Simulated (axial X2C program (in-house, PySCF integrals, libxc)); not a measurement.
## Worked dissociation energy of BAt: CCSD, scalar-relativistic

Computed with an axial X2C code built on PySCF integrals. Spin-free means the one-electron spin-free X2C Hamiltonian. Basis: At dyall-cv3z [12s14p10d5f1g], B dyall-v3z [7s6p2d1f] (cores contracted in-house); Gaussian nuclei, density fitting, unrestricted open shells. Masses: At 209.987 u, B 11.009 u.

Molecular state: M_S = 0, Λ = 0 (closed shell).

Correlated methods: 10 electrons correlated (number of frozen shells: At 5 s, 4 p, 3 d, 1 f; B 1 s), 210 virtual spin orbitals or spinors in MP2, 90 natural virtuals in coupled cluster.

```
E(At) (2M_S = 1, M_L = 0) : -22867.592391 hartree
E(B) (2M_S = 1, M_L = 0)  : -24.605281 hartree
E(BAt) at Re              : -22892.310045 hartree
ωe                        : 537.4 cm⁻¹
ωexe                      : 2.35 cm⁻¹
```

Work out De and D0.

De = -22867.592391 + (-24.605281) − (-22892.310045) = 0.11237 hartree = 3.058 eV. The zero-point energy is ωe/2 − ωexe/4 = 268 cm⁻¹ = 0.033 eV, so D0 = 3.025 eV.

Occupations by symmetry block were frozen at the best pattern of an incomplete PBE0 search. The closed shell is kept restricted, so the energy runs too high when the bond is stretched far. De is counted from the lowest determinant-based energies of the atoms at the same level, without counterpoise correction. CCSD ran in a truncated set of natural virtual spinors with an MP2 remainder; without triples it tends to underbind. With the outer-core shells frozen, correlated bond lengths of heavy atoms tend to come out a few hundredths of an ångström too long. Spin–orbit coupling changes these values markedly for this molecule (Re by over 0.02 Å or De by over 0.25 eV), so the spin-free numbers are a model. Spin-free De lacks the spin–orbit lowering of the heavy p-block atom, a tenth of an eV or more for 4p and 5p, up to an eV for 6p and one to two eV for 7p atoms, less what an open-shell molecule gains itself.

Each atomic determinant is the lowest at this level and need not be a pure term. Totals compare only within one Hamiltonian and basis.

The run behind this (2 atoms in its input) needed 23 s on one thread of AMD EPYC 7B13 (Zen 3). The host was shared with other jobs.
